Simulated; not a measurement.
Start from `CCOB(C)F` and change one atom or group to get `CCOB(F)Cl`.

PBE0-D4/def2-TZVP geometries, multiplicity 1. Each molecule was computed in one conformer, which needn't be the lowest.

```json
{"property": "HOMO energy (B3LYP/def2-TZVPP) / eV", "`CCOB(C)F`": "-8.70"}
{"property": "HOMO–LUMO gap (ωB97M-V/def2-TZVPP) / eV", "`CCOB(C)F`": "13.47"}
{"property": "HOMO–LUMO gap (PBE0/def2-TZVPP) / eV", "`CCOB(C)F`": "9.88"}
{"property": "LUMO energy (B3LYP/def2-TZVPP) / eV", "`CCOB(C)F`": "0.62"}
{"property": "HOMO–LUMO gap (PBE/def2-TZVPP) / eV", "`CCOB(C)F`": "7.43"}
{"property": "size of the dipole moment (B3LYP/def2-TZVPP) / D", "`CCOB(C)F`": "0.99"}
```

(1) What does the change do to each property? (Estimate.)

Answers

(1) Computed: 
```csv
property,`CCOB(F)Cl`,shift
HOMO energy (B3LYP/def2-TZVPP) / eV,-8.94,-0.24
HOMO–LUMO gap (ωB97M-V/def2-TZVPP) / eV,13.78,0.31
HOMO–LUMO gap (PBE0/def2-TZVPP) / eV,9.79,-0.09
LUMO energy (B3LYP/def2-TZVPP) / eV,0.33,-0.29
HOMO–LUMO gap (PBE/def2-TZVPP) / eV,7.24,-0.19
size of the dipole moment (B3LYP/def2-TZVPP) / D,2.58,1.59
```

With PBE0 the HOMO falls by 0.27 eV and the LUMO falls by 0.36 eV, so the gap narrows by about 0.09 eV. PBE moves the HOMO by -0.28 eV and ωB97M-V by -0.19 eV. Dipoles are sizes alone; their direction can turn.

B3LYP here is the variant with VWN-RPA as its local correlation; programs differ in this.

Positive LUMOs are unbound, so they and the gaps depend on the basis.

Wall-clock times of runs on species here (11 to 14 atoms): PBE0-D4/def2-TZVPP single point (2 runs), 2.8 to 3.1 s each on 2 to 4 threads, plus one NVIDIA H100 GPU for one of the runs; PBE0-D4/def2-TZVP vibrational analysis, 2.6 min on 4 threads. They ran on AMD EPYC 7B13 or AMD EPYC 7R13. The hosts and some GPUs were shared, and the program was a development build.
